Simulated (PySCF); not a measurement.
C4H5BFN, SMILES N#C[C@H]1CCB1F.

Geometry: B3LYP-D3(BJ)/def2-SVP. The structure was generated by enumeration; whether it is a known compound was not checked.

Two levels are set side by side: TDDFT-PBE/def2-SVPD (PySCF) and TDDFT-PBE0/def2-SVPD (PySCF). Vertical, same geometry. The lowest singlet is HOMO→LUMO 99 % with PBE and HOMO→LUMO 91 % with the other functional; states are paired by order. Differences are taken from unrounded values.

```
quantity                              TDDFT-PBE0
------------------------------------  ----------
lowest singlet excitation (eV)              5.82
lowest triplet excitation (TDA) (eV)        5.29
```

What does TDDFT-PBE give, and how far is it from TDDFT-PBE0? (An estimate is asked for; the answer gives what the named calculation found.)


| quantity | TDDFT-PBE | TDDFT-PBE minus TDDFT-PBE0 |
|---|---|---|
| lowest singlet excitation (eV) | 5.18 | -0.65 |
| lowest triplet excitation (TDA) (eV) | 4.78 | -0.51 |

A lower first singlet is the usual sign of a functional without exact exchange. Differences between two approximate levels are no errors against the true value.

Rough cost on one machine, each run with all the roots and properties that it gave: TDDFT-PBE0 against TDDFT-PBE about 4 times.
